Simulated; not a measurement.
Results of a calculation; reference values are marked as such.
Species: Si+. Configuration: [Ne] 3s2 3p1. Code: a radial shooting solver on a logarithmic mesh with Libxc functionals. Model: scalar-relativistic Kohn-Sham, BLYP, spin-unpolarised, spherical densities, point nucleus.

Radial electron density D(r) = 4 pi r^2 rho(r):

```
   r/bohr * D(r) (the largest magnitude, 15.8, reaches the edge; | marks zero)
 0.009589 |     *
  0.01229 |       *
  0.01575 |            *
  0.02018 |                 *
  0.02586 |                         *
  0.03287 |                                 *
  0.04212 |                                          *
  0.05398 |                                                  *
  0.06917 |                                                      *
  0.08864 |                                                     *
   0.1136 |                                              *
   0.1444 |                                      *
   0.1851 |                                 *
   0.2371 |                                   *
   0.3039 |                                           *
   0.3894 |                                                 *
    0.499 |                                             *
   0.6344 |                                *
   0.8129 |                 *
    1.042 |        *
    1.335 |     *
    1.711 |     *
    2.175 |    *
    2.787 |  *
    3.571 |*
    4.576 *
    5.864 *
    7.515 *
```

D(r) has 3 maxima, at r = 0.0749, 0.405, 1.67 bohr, and minima at 0.194, 1.43 bohr, inside which lie 2.19, 10.47 electrons.

Timing: the calculation behind this needed 0.07 s of wall time on one thread (processor not recorded).
